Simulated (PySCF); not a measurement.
Calculation: PySCF with PBE-D3(BJ)/def2-SVP. Isolated molecules, 0 K electronic values unless said otherwise. 

Reference species: (CH3Si)4S6 (neutral, multiplicity 1).

The LUMO comes out as -1.56 eV, the HOMO is -5.94 eV and the HOMO–LUMO gap comes out as 4.38 eV.

After one change: the LUMO falls to -1.82 eV; the HOMO goes up by 0.14 eV; the HOMO–LUMO gap falls by 0.40 eV.

**Question.** What was changed between the two runs? The new species is one of these.
A) (C6H5Sn)4S6
B) (CH3Sn)4S6
C) (CH3Ge)4S6

**Answer.** C, (CH3Ge)4S6
